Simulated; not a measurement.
Results of a calculation; reference values are marked as such.
Valence configurations of Cf+ (all share [Rn]). Code: a radial shooting solver on a logarithmic mesh with Libxc functionals. Model: scalar-relativistic Kohn-Sham, PBE, spin-polarised, spherical densities, finite nucleus; open shells are filled with parallel spins first (spin-orbit coupling, left out, can overturn this in heavy ions); Fermi nuclear charge, rms radius 5.84 fm (estimated from 0.836 A^(1/3) + 0.57 fm). Energies are relative to 5f10 7s1; eigenvalues in eV for spin up.

valence              E (eV)  moment (Bohr magnetons)    e(5f)    e(6d)   e(7p)    e(7s)
5f10 7s1              0.000                        5  -11.650        -       -   -9.735
5f10 6d1              2.899                        5  -10.642   -6.247       -        -
5f9 7s2               2.271                        5  -17.513        -       -  -10.911
5f9 7s1 7p1           6.398                        7  -19.039        -  -7.119  -12.284
5f11                  1.687                        3   -6.719        -       -        -
5f10 6d0.5 7s0.5      1.439                        5  -11.127   -6.548       -   -9.450
5f8 6d0.5 7s0.5 7p2  18.409                        9  -25.999  -13.313  -8.380  -14.230
5f10 7p1              4.362                        5  -13.301        -  -6.293        -
5f10.5 7s0.5          0.523                        4   -9.040        -       -   -8.884
5f9.5 7s1 7p0.5       2.586                        6  -15.287        -  -6.288  -11.046

NIST lists [Rn] 5f10 7s1 as the ground configuration; this level of theory agrees among the configurations tried. The energies are those of spherical high-spin densities, not of single terms.

Run times: 10 timed runs behind this took 0.38 to 0.42 s of wall time each (median 0.4 s), on one thread (processor not recorded).
